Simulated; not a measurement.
A set of 12 reactions (substitution), with CCSD(T)/CBS values in kJ/mol:

```csv
reaction,ΔE
`[CH3][AlH][CH2]CCl` + H–F → `FCCCl` + `[CH3][AlH2]`,86.2
`C=CCC(C)C` + `CCS` → `C=CCSCC` + `CCC`,0.5
`C=CC(C)CC` + `O[Si](O)(O)O` → `C=CO[Si](O)(O)O` + `CCCC`,47.5
`COBCCl` + NH₃ → `COBCN` + HCl,25.0
`O[CH2][AlH][Cl]` + `NCS` → `NCSCO` + `[AlH2][Cl]`,-3.4
`COB(Cl)Cl` + `C[O][Ge][OH]` → `C[O][Ge][O]C` + `OB(Cl)Cl`,6.4
`N#[C][SnH2][C]#N` + CH₃SH → `CSC#N` + `N#[C][SnH3]`,42.3
`C[CH2][Ge][O]C` + `[GeH3][SeH]` → `C[Se][GeH3]` + `C[CH2][Ge][OH]`,-46.7
`FC(Br)I` + H–F → `FC(F)I` + HBr,-1.6
`[CH3][Al]([F])[CH2]O` + H–F → `[CH3][Al]([F])[CH2]F` + H₂O,-6.7
`C=C(N)CN` + H–F → `C=C(N)CF` + NH₃,17.7
`BNCO` + H₂Te → `BNC[TeH]` + H₂O,-35.1
```

Gas-phase electronic energies from the program, PBE0-D4/def2-TZVP geometries. CBS: MP2 limit from def2 TZ/QZ plus the TZ coupled-cluster correction, frozen cores. This one scheme is used for every species. Functionals use def2-TZVPP. B3LYP here is the variant with VWN-RPA as its local correlation; programs differ in this. def2 core potentials past Kr. For Br, Ge, I, Se, Sn, Te outer-core shells are correlated without core-valence functions, which leaves a few kJ/mol of doubt a bond. Scalar relativity is left out up to krypton. Each species was taken in one conformer, which may not be the lowest.

Q: Give the mean, mean absolute and largest difference (level minus CCSD(T)/CBS, kJ/mol) for: PBE-D4, PBE0-D4, B3LYP-D4, ωB97M-V, B2PLYP, PBE, HF/def2-TZVPP, SCS-MP2/def2-TZVPP, CCSD/def2-TZVPP, CCSD(T)/def2-TZVPP, MP2/def2-QZVPP, SCS-MP2/def2-QZVPP, HF/CBS(def2), CCSD/CBS(def2). (Estimate.)

A: the program gave:
| level | mean | mean absolute | largest |
| --- | --- | --- | --- |
| PBE-D4 | -5.5 | 7.1 | -26.4 |
| PBE0-D4 | -4.0 | 6.2 | -19.7 |
| B3LYP-D4 | -5.4 | 8.2 | -16.2 |
| ωB97M-V | -3.2 | 6.6 | -15.9 |
| B2PLYP | -4.0 | 6.9 | -13.5 |
| PBE | -6.3 | 9.0 | -25.9 |
| HF/def2-TZVPP | -6.7 | 15.9 | -39.6 |
| SCS-MP2/def2-TZVPP | -0.8 | 2.3 | -7.7 |
| CCSD/def2-TZVPP | -1.0 | 5.1 | 13.8 |
| CCSD(T)/def2-TZVPP | -0.8 | 3.5 | 9.6 |
| MP2/def2-QZVPP | 1.6 | 4.9 | 9.9 |
| SCS-MP2/def2-QZVPP | -0.2 | 1.1 | -3.7 |
| HF/CBS(def2) | -6.6 | 15.8 | -38.8 |
| CCSD/CBS(def2) | -0.2 | 2.1 | 4.1 |

The largest T1 diagnostic in the set is 0.015, for `C[O][Ge][OH]` (customary mark 0.02).

CCSD(T)/CBS is a level of theory with its own doubt, and the functionals carry their triple-zeta basis error, so these figures describe this set and don't rank the functionals.

Wall times of runs on species here (2 to 18 atoms): PBE-D4/def2-TZVPP single point (43 runs), 0.2 to 7.5 s each on 2 to 4 threads, plus one NVIDIA H100 GPU for 5 of the runs; B97M-V/def2-TZVPP single point (30 runs), 0.45 to 15 s each on 2 to 4 threads, plus one NVIDIA H100 GPU for 2 of the runs; MP2/def2-QZVPP single point (30 runs), 3.5 to 33 s each on 2 to 4 threads, plus one NVIDIA H100 GPU for 6 of the runs; PBE0-D4/def2-TZVP vibrational analysis (30 runs), 0.8 s to 4.1 min each on 2 to 4 threads, plus one NVIDIA H100 GPU for 3 of the runs. They ran on various AMD EPYC, Arm Neoverse and Intel Xeon processors (where recorded). Some hosts and some GPUs were shared with other jobs. The program was a development build.
